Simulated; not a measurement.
Correlation energies from several functionals, in hartree. Species: Ac2+ [Rn] 7s1; Tl2+ [Xe] 4f14 5d10 6s1; No [Rn] 5f14 7s2; Rg [Rn] 5f14 6d10 7s1; Fr [Rn] 7s1. Method: non-relativistic Kohn-Sham, PBE, spin-polarised, spherical densities, point nucleus; computed with a radial shooting solver on a logarithmic mesh with Libxc functionals. Every spin shell is full or empty, so the densities are truly spherical. Functionals are evaluated on that one density, not self-consistently.

| functional | Ac2+ | Tl2+ | No | Rg | Fr |
|---|---|---|---|---|---|
| PW92 | -9.2125 | -8.3462 | -10.973 | -12.087 | -9.0781 |
| VWN5 | -9.2489 | -8.3804 | -11.016 | -12.133 | -9.1140 |
| PZ | -9.2236 | -8.3526 | -10.987 | -12.103 | -9.0887 |
| Wigner | -4.6895 | -4.2791 | -5.5276 | -6.0209 | -4.6666 |
| Chachiyo | -9.1163 | -8.2560 | -10.863 | -11.967 | -8.9815 |
| PBEsol | -6.0819 | -5.4976 | -7.3622 | -8.1628 | -6.0040 |
| LYP | -4.7573 | -4.3363 | -5.6506 | -6.1981 | -4.7038 |
| P86 | -6.1158 | -5.5163 | -7.4052 | -8.2115 | -6.0369 |
| PW91 | -5.8345 | -5.2737 | -7.0723 | -7.8488 | -5.7561 |
| AM05 | -8.6955 | -7.8701 | -10.394 | -11.469 | -8.5643 |
| OP (B88) | -4.6687 | -4.2585 | -5.5653 | -6.1180 | -4.6133 |
| TPSS | -5.4339 | -4.9123 | -6.6121 | -7.3429 | -5.3647 |
| revTPSS | -5.4777 | -4.9513 | -6.6612 | -7.3933 | -5.4103 |
| r2SCAN | -5.4966 | -4.9532 | -6.6953 | -7.4001 | -5.4187 |
| Tao-Mo | -5.3214 | -4.8075 | -6.4960 | -7.2214 | -5.2494 |

Time and hardware: 5 timed runs behind this needed 0.45 to 0.56 s of wall time each (median 0.47 s), on one thread (processor not recorded).
